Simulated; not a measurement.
Results of a calculation; reference values are marked as such.
Species: Fm I. Configuration: [Rn] 5f12 7s2. Level of theory: scalar-relativistic Kohn-Sham, LDA (Slater exchange, Perdew-Wang correlation), spin-polarised, spherical densities, point nucleus; open shells are filled with parallel spins first (spin-orbit coupling, left out, can overturn this in heavy ions) (a radial shooting solver on a logarithmic mesh with Libxc functionals). Some entries of the table are withheld. Estimate them.

orbital,occ.,eigenvalue (hartree),<r^2> (bohr^2),<r> (bohr)
1s down,1,-5251.100,0.0002040,0.01197
1s up,1,-5251.100,0.0002040,0.01197
2s up,1,-1014.641,0.003016,0.05023
2s down,1,-1014.640,0.003016,0.05023
2p up,3,-813.5965,0.002846,0.04812
2p down,3,-813.5959,0.002846,0.04812
3s up,1,-262.7400,0.01939,0.1300
3s down,1,-262.7300,0.01939,0.1300
3p up,3,-208.0707,0.02163,0.1364
3p down,3,-208.0600,0.02163,0.1364
3d up,5,-167.0721,0.01815,0.1247
3d down,5,-167.0634,0.01815,0.1247
4s up,1,-70.00222,0.08794,0.2792
4s down,1,-69.99474,0.08794,0.2792
4p up,3,-52.23484,0.1056,0.3050
4p down,3,-52.22791,0.1055,0.3050
4d up,5,-36.62846,0.1141,0.3151
4d down,5,-36.62081,0.1141,0.3151
4f up,7,-20.83314,0.1078,0.3048
4f down,7,-20.82256,0.1078,0.3047
5s up,1,-16.09237,0.3578,0.5657
5s down,1,-16.06163,0.3575,0.5654
5p up,3,-10.38343,0.4645,0.6432
5p down,3,-10.34573,0.4640,0.6428
5d up,5,-5.03621,0.6278,0.7434
5d down,5,-4.99389,0.6274,0.7431
6s up,1,-2.23526,1.744,1.248
6s down,1,-2.19944,1.753,1.252
6p up,3,-0.93538,2.924,1.607
6p down,3,-0.91064,2.962,1.617
5f up,7,-0.20706,(1),1.119
5f down,5,-0.16810,(2),1.134
7s up,1,-0.15795,(3),3.779
7s down,1,-0.15490,(4),3.813
7p up,0,-0.03286,44.05,6.158
7p down,0,-0.03217,44.79,6.210
6d up,0,(5),19.96,3.925
6d down,0,(6),22.10,4.119

Answer. 
(1) 5f up <r^2> (bohr^2): 1.573
(2) 5f down <r^2> (bohr^2): 1.634
(3) 7s up <r^2> (bohr^2): 16.29
(4) 7s down <r^2> (bohr^2): 16.58
(5) 6d up eigenvalue (hartree): -0.02689
(6) 6d down eigenvalue (hartree): -0.02238

The calculation behind this took 0.47 s (wall time) on one thread of Arm Neoverse V1. The host was shared with other jobs, which can slow a run.
